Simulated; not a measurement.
Results of a calculation; reference values are marked as such.
Charge is removed step by step from the 4f (averaged over the sub-levels emptied) level of Am34+, starting from [Kr] 4d10 4f14 5s1. Code: a radial shooting solver on a logarithmic mesh with Libxc functionals. Model: Dirac Kohn-Sham, PBE, spin-unpolarised, spherical densities, finite nucleus; Fermi nuclear charge, rms radius 5.9048 fm.

| removed (e) | E - E(0) (eV) | eigenvalue (eV) | E minus straight line (eV) |
|---|---|---|---|
| 0 | 0.000 | -1434.0 | 0.000 |
| 0.1 | 143.73 | -1440.7 | -3.011 |
| 0.2 | 288.14 | -1447.3 | -5.356 |
| 0.3 | 433.20 | -1454.0 | -7.033 |
| 0.4 | 578.94 | -1460.7 | -8.042 |
| 0.5 | 725.35 | -1467.4 | -8.382 |
| 0.6 | 872.42 | -1474.1 | -8.051 |
| 0.7 | 1020.2 | -1480.8 | -7.048 |
| 0.8 | 1168.6 | -1487.6 | -5.373 |
| 0.9 | 1317.7 | -1494.3 | -3.024 |
| 1 | 1467.5 | -1501.1 | 0.000 |

Removing the whole electron costs 1467.5 eV by Delta-SCF, against 1434.0 eV from minus the eigenvalue at the starting occupation. Slater's transition state (half an electron removed) gives 1467.4 eV. Integrating minus the eigenvalue over the occupation (Janak's theorem) gives 1467.5 eV. The mean slope of the eigenvalue, de/dn, is 67.1 eV per electron.

Timing: 11 timed runs behind this took 0.07 to 0.09 s of wall time each (median 0.08 s), on one thread (processor not recorded).
